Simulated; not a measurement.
Species: SeCl2 (charge 0, triplet). 
Coordinates optimised at B3LYP-D3(BJ)/def2-TZVP:
```xyz
3

Se    -0.0086    -0.0076     0.2791
Cl     1.4340     1.6985    -0.1887
Cl    -1.4167    -1.6832    -0.3694
```
Charge 0, spin multiplicity 3.

Basis-set convergence of Hartree-Fock and CCSD correlation energies (hartree) with the program. Correlated levels leave the core frozen; radicals and triplets are spin-unrestricted; no spin-orbit term is included. Frozen are the shells of the preceding noble gas and the d and f shells that filled before the atom's block. Non-relativistic.

| basis | functions | E(HF) | E(corr, CCSD) |
|---|---|---|---|
| def2-SVP | 68 | -3318.20844 | -0.40447 |
| def2-TZVPP | 132 | ? | ? |

Task: What belongs in the gaps?

Result: 
- def2-TZVPP, E(HF): -3318.83078
- def2-TZVPP, E(corr, CCSD): -0.55781
